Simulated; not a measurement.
Intended: C$_{7}$H$_{8}$O, charge -1, doublet (typed; the unrestricted solution is spin-contaminated), at a GFN2-xTB geometry (a state made from the parent by changing its charge; the spin is typed, not shown lowest) (a gas-phase anion, which may not be bound at this level), MP2/STO-3G.

The program was given this input:
Input:
```yaml
crystal:
  periodic: [false, false, false]
  atoms:
    - {symbol: C, position_ang: [-2.77121118, 0.23994044, -0.12958900]}
    - {symbol: O, position_ang: [-1.72656556, -0.47586576, -0.69640917]}
    - {symbol: C, position_ang: [-0.41480403, -0.18609183, -0.23796529]}
    - {symbol: C, position_ang: [0.57638089, -0.93693092, -0.84633274]}
    - {symbol: C, position_ang: [1.95745203, -0.72101169, -0.45145035]}
    - {symbol: C, position_ang: [2.23818130, 0.22105693, 0.51308302]}
    - {symbol: C, position_ang: [1.24591567, 0.96727554, 1.11675891]}
    - {symbol: C, position_ang: [-0.14392109, 0.75840415, 0.72765808]}
    - {symbol: H, position_ang: [-3.69040157, -0.11864350, -0.60395580]}
    - {symbol: H, position_ang: [-2.84707108, 0.07724334, 0.95580377]}
    - {symbol: H, position_ang: [-2.68021740, 1.32166249, -0.30819494]}
    - {symbol: H, position_ang: [0.32250921, -1.66874338, -1.60032154]}
    - {symbol: H, position_ang: [2.74106856, -1.30475941, -0.92271470]}
    - {symbol: H, position_ang: [3.27619734, 0.38445309, 0.81097107]}
    - {symbol: H, position_ang: [1.47210552, 1.70835316, 1.87621521]}
    - {symbol: H, position_ang: [-0.90962762, 1.35150459, 1.21049448]}
basis:
  gaussian:
    orbitals: STO-3G
total_charge: -1
magnetization: {spin_polarized: true, initial_magnetization: 2}
correlation: {method: mp2}
```

What the program printed (banner, timings and long lists left out):

```
Error: a molecule whose nuclei and cores have a total charge of 58 cannot have a net charge of -1 together with 2 unpaired electrons
```

Q: Diagnose this run.

A: initial_magnetization was given the multiplicity, not the unpaired electrons. The program stops before any SCF cycle: `Error: a molecule whose nuclei and cores have a total charge of 58 cannot have a net charge of -1 together with 2 unpaired electrons`. Mend: 1.
```diff
 total_charge: -1
-magnetization: {spin_polarized: true, initial_magnetization: 2}
+magnetization: {spin_polarized: true, initial_magnetization: 1}
 correlation: {method: mp2}
```
The mended run converges to -340.49368 Eh.
